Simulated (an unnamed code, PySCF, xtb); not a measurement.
Breaking the Zn1–H2 bond in H2SeZn (SMILES [ZnH][SeH]) (multiplicity 1 held, fragments rigid). Energies count from the point at 1.536 Å.
Geometry at that point (charge 0, multiplicity 1):
| atom | x (Å) | y (Å) | z (Å) |
|---|---|---|---|
| Zn | -0.7092 | -0.5098 | -0.8288 |
| H | -1.6137 | -1.1646 | -1.8828 |
| Se | 0.6540 | 0.5053 | 0.7407 |
| H | 0.6550 | -0.7187 | 1.5618 |

| level | energy at R = 4.914 Å (kcal/mol) | cost |
|---|---|---|
| GFN2-xTB | 83.49 | - |
| R-HF/3-21G | 144.61 | - |
| R-HF/def2-TZVPP | 138.57 | - |
| U-HF/def2-TZVPP | 56.58 | - |
| R-PBE/def2-TZVPP | 99.61 | ×1 |
| U-PBE/def2-TZVPP | 75.83 | - |
| R-r2SCAN/def2-TZVPP | 109.18 | ×2 |
| U-r2SCAN/def2-TZVPP | 77.43 | - |
| R-B3LYP/def2-TZVPP | 107.95 | ×0.9 |
| R-MP2/def2-TZVPP | 115.69 | - |
| U-MP2/def2-TZVPP | 76.46 | - |
| R-CCSD/def2-TZVPP | 88.36 | - |
| U-CCSD/def2-TZVPP | 77.83 | - |
| R-CCSD(T)/def2-TZVPP | 65.58 | ×5 |
| U-CCSD(T)/def2-TZVPP | 78.34 | - |
| CASSCF(2,2)/def2-TZVPP | 66.72 | - |
| SC-NEVPT2 on CASSCF(2,2)/def2-TZVPP | 75.30 | - |
| FIC-NEVPT4(SD) on CASSCF(2,2)/def2-TZVPP | 78.15 | - |
| FIC-MRCISD on CASSCF(2,2)/def2-TZVPP | 76.39 | - |
| FIC-MRCISD+Q on CASSCF(2,2)/def2-TZVPP | 78.61 | - |

The rows run from 56.58 (U-HF/def2-TZVPP) to 144.61 kcal/mol (R-HF/3-21G). In def2-TZVPP the value moves R-HF 138.57, R-MP2 115.69, R-CCSD 88.36, R-CCSD(T) 65.58, a shift of -73.00 from R-HF to R-CCSD(T). At this length coupled cluster on a closed-shell reference breaks down: R-CCSD ends too high and R-CCSD(T) too low (U-CCSD(T) gives 78.34, FIC-MRCISD+Q 78.61), which is a failure of the method and not the bond's true energy. The 3 R-functionals in def2-TZVPP without D3 or D4 span 9.57, from R-PBE to R-r2SCAN.

Restricted levels (R-, RO-) in cc, def2 and unpolarised 6-31G sets keep to the state of the molecule at rest. U- levels take the lowest unrestricted solution at each point, which mixes spins at long bonds. Active spaces are followed from a long bond inwards. Curves can end on different states.

Correlated levels freeze the cores. Filled d and f shells under p-block atoms count as core. Rows in 3-21G carry no dispersion term and start afresh at each structure; the Pople sets are all-electron and without relativity.

Doubts at one or more of the structures used: a restricted determinant that unrestricted orbitals would lower (R-HF/3-21G, R-HF/def2-TZVPP, R-PBE/def2-TZVPP, R-r2SCAN/def2-TZVPP, R-B3LYP/def2-TZVPP, R-MP2/def2-TZVPP, R-CCSD/def2-TZVPP, R-CCSD(T)/def2-TZVPP); a spin-contaminated determinant (U-HF/def2-TZVPP, U-PBE/def2-TZVPP, U-r2SCAN/def2-TZVPP, U-MP2/def2-TZVPP, U-CCSD/def2-TZVPP, U-CCSD(T)/def2-TZVPP); other coupled-cluster roots lie near (R-CCSD/def2-TZVPP, R-CCSD(T)/def2-TZVPP); T1 above 0.05 (R-CCSD/def2-TZVPP, R-CCSD(T)/def2-TZVPP).

Codes used: unnamed code; PySCF for 3-21G rows; xtb for the GFN methods.  The GFN methods have no spin term and hold the electronic entropy of 300 K.

Costs are rough ratios of core time to R-PBE/def2-TZVPP (about 7 s over the structures, on one shared machine); a dash marks a level with no comparable run of its own.
